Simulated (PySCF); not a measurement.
Species: C5H16BN.
Structure used (PBE0-D3(BJ)/def2-SVP), in Å, numbered top down from 1:
```xyz
23
C5H16BN angstrom
B     -1.8364    0.8848   -1.3170
N     -0.9474    0.2907   -0.0707
C     -1.4383   -1.0608    0.2447
C     -1.1335    1.1733    1.0927
C      0.4734    0.2614   -0.5061
C      1.4968   -0.2350    0.5023
C      2.8973   -0.2111   -0.0927
H     -1.6491    0.1203   -2.2570
H     -2.9989    0.8840   -0.9270
H     -1.4065    2.0135   -1.5282
H     -2.5142   -0.9992    0.4479
H     -0.9200   -1.4834    1.1187
H     -1.2875   -1.7050   -0.6301
H     -0.7299    2.1649    0.8537
H     -0.6362    0.7697    1.9875
H     -2.2093    1.2735    1.2811
H      0.4975   -0.3558   -1.4164
H      0.7120    1.2867   -0.8252
H      1.4767    0.3890    1.4106
H      1.2561   -1.2617    0.8234
H      3.6445   -0.5673    0.6311
H      2.9643   -0.8528   -0.9852
H      3.1859    0.8072   -0.3969
```

Method used: TDDFT B3LYP/def2-SVPD, vertical, gas phase, core orbitals frozen in the response (PySCF).

Kohn–Sham orbitals with the atoms that hold most of them (Löwdin shares over 4%, at most four atoms; ? is withheld):

```json
{"orbital": "LUMO+2", "ε (eV)": "0.92", "atoms": "H19 11%, C3 10%, C4 10%, H13 10%"}
{"orbital": "LUMO+1", "ε (eV)": "0.67", "atoms": "C7 21%, H23 10%, H22 9%, H21 9%"}
{"orbital": "LUMO", "ε (eV)": "?", "atoms": "?"}
{"orbital": "HOMO", "ε (eV)": "-7.40", "atoms": "B1 40%, H9 28%, H10 10%, H8 8%"}
{"orbital": "HOMO-1", "ε (eV)": "-7.41", "atoms": "B1 41%, H8 23%, H10 21%"}
{"orbital": "HOMO-2", "ε (eV)": "-8.70", "atoms": "N2 30%, B1 20%, C6 7%, C5 6%"}
{"orbital": "HOMO-3", "ε (eV)": "-9.58", "atoms": "C6 26%, C7 14%, C5 12%, H19 11%"}
```

Problem. Give the leading atoms of the LUMO.

Solution. C6 (bonded to 2 C and 2 H) 11%; C7 (bonded to C and 3 H) 11%; C3 (bonded to N and 3 H) 7%; C4 (bonded to N and 3 H) 7%.

Problem. What is the LUMO energy, and the HOMO–LUMO gap?

Solution. ε(LUMO) = 0.05 eV; the gap is 7.45 eV (0.2738 hartree).

Problem. The HOMO–LUMO gap is 7.45 eV. Where does the response calculation put the lowest singlet, and from which orbitals?

Solution. S1 is at 6.77 eV (f = 0.013), 0.68 eV below the gap, made of HOMO→LUMO (95%). S1/S2 lie within about 0.01 eV of each other. 

Next come S2 at 6.78 eV (f 0.021), HOMO-1→LUMO (96%); S3 at 7.46 eV (f 0.0062), HOMO→LUMO+1 (90%); S4 at 7.47 eV (f 0.0059), HOMO-1→LUMO+1 (96%); S5 at 7.57 eV (f 0.010), HOMO-1→LUMO+3 (87%).

Orbitals of the list HOMO-3 to LUMO+2 that lie within 0.01 eV of each other are written together with a slash and their weights summed (≥ marks a lower bound); for degenerate orbitals outside that list single weights are arbitrary.

One conformer stands for the species.

The TDDFT B3LYP/def2-SVPD run behind this (23 atoms in its input) took 5.1 min (wall time) on one thread (processor not recorded).
